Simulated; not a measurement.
Input (PBE0/def2-QZVPP):
A basis named .json is the Basis Set Exchange file of that set.

Input:
```yaml
crystal:
  periodic: [false, false, false]
  atoms:
    - {symbol: C, position_ang: [0.00751336, 1.37087273, 0.17539980]}
    - {symbol: C, position_ang: [-1.14438497, 0.35348504, 0.23860383]}
    - {symbol: S, position_ang: [-0.00513306, -1.04373398, -0.26528146]}
    - {symbol: C, position_ang: [1.14640594, 0.33962309, 0.24881721]}
    - {symbol: H, position_ang: [0.00839729, 2.10697436, 0.97620320]}
    - {symbol: H, position_ang: [0.01493500, 1.89327114, -0.78020484]}
    - {symbol: H, position_ang: [-1.99362645, 0.46471405, -0.42827414]}
    - {symbol: H, position_ang: [-1.47835350, 0.10685418, 1.24474232]}
    - {symbol: H, position_ang: [2.00284367, 0.44053075, -0.41045608]}
    - {symbol: H, position_ang: [1.46838097, 0.08902300, 1.25788018]}
    - {symbol: H, position_ang: [0.00234600, -0.78550894, -1.59231227]}
basis:
  gaussian:
    orbitals: def2-QZVPP.json
hamiltonian:
  xc: {name: PBE0}
total_charge: 1
```

End of the output:

```
integrals: 0.55 GiB planned
1335 factors; their error is unknown
mean field: 4.67 GiB planned
mean field evaluation 1: about -14029.5261 eV, gradient 8.6e1 eV
mean field evaluation 2: about -14005.6288 eV, gradient 1.3e2 eV
mean field evaluation 4: about -14046.9173 eV, gradient 4.5e0 eV
mean field evaluation 8: about -14046.9625 eV, gradient 4.5e-2 eV
mean field evaluation 16: about -14046.9707 eV, gradient 2.8e-5 eV
mean field -14046.97068342 eV, -516.2166512370 hartree, gradient 2.8e-5 eV, S^2 0.000000; 0 other end points of the search recorded, 0 dependent functions left out
reference -14046.97071752 eV, -516.2166524903 hartree; 20, 20 occupied and 431, 431 virtual orbitals, 1335 factors
Total energy: -14046.97071752 eV, -516.2166524903 hartree
```
